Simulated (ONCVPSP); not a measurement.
**Pseudopotential generation for Hf: ONCV, PBEsol, fully relativistic.**

ONCVPSP 4.0.1 input, shortened (lines: element, Z, core and valence counts, functional; n l f; lmax; l rc ep ncon nbas qcut; lloc lpopt rc5 dvloc0; l nproj debl; icmod fcfact rcfact), PBEsol, fully relativistic:

```
  Hf 72.00   10    5  -116133      upf
    1    0    2.00
    2    0    2.00
    2    1    6.00
    3    0    2.00
    3    1    6.00
    3    2   10.00
    4    0    2.00
    4    1    6.00
    4    2   10.00
    4    3   14.00
    5    0    2.00
    5    1    6.00
    5    2    2.00
    6    0    1.50
    6    1    0.50
    3
    0    1.90    0.00    3    7    5.00
    1    2.45    0.00    3    6    5.20
    2    3.10    0.00    3    8    4.30
    3    2.60    0.11    4    7    4.70
    4    5    1.45    2.00
    0    2    3.70
    1    2    2.90
    2    1    3.50
    3    2    0.80
    3    2.00    1.25
```

Open shells are filled in proportion to 2j + 1.

Question: Does the generator finish with these settings?

Answer: Yes, a potential is produced and its reference levels are reproduced.

Question: Estimate the cutoffs (Ha) at which the residual kinetic energy of the hardest occupied pseudo-wave falls to 1 and 0.1 mHa per electron.

Answer: 9.9 Ha and 13 Ha. The cutoffs count occupied waves only; projector 2 of the f channel, the hardest unoccupied one, needs 36 Ha at the loose tolerance.

Question: Does the potential have ghost states?

Answer: Ghosts flagged at negative energy: f7/2 at -203.2 eV, f5/2 at -437.0 eV; GHOST(+) flagged for f5/2 at 319.2 eV, f7/2 at 330.1 eV. A true bound ghost makes a file unfit for plane-wave use.

Question: Tests: 5s2 5p6 5d2 6s2 6p0; 5s2 5p6 5d2 6s1 6p0; 5s2 5p6 5d2 6s0 6p0; 5s2 5p6 5d2 6s0 6p2. Which has the largest error in its energy relative to the reference configuration, and how large is it?

Answer: 5s2 5p6 5d2 6s0 6p0, with -5.0 meV (all-electron minus pseudo) on +20.28 eV.

Run time: the ONCVPSP run behind this needed 11 s on one thread (processor not recorded).
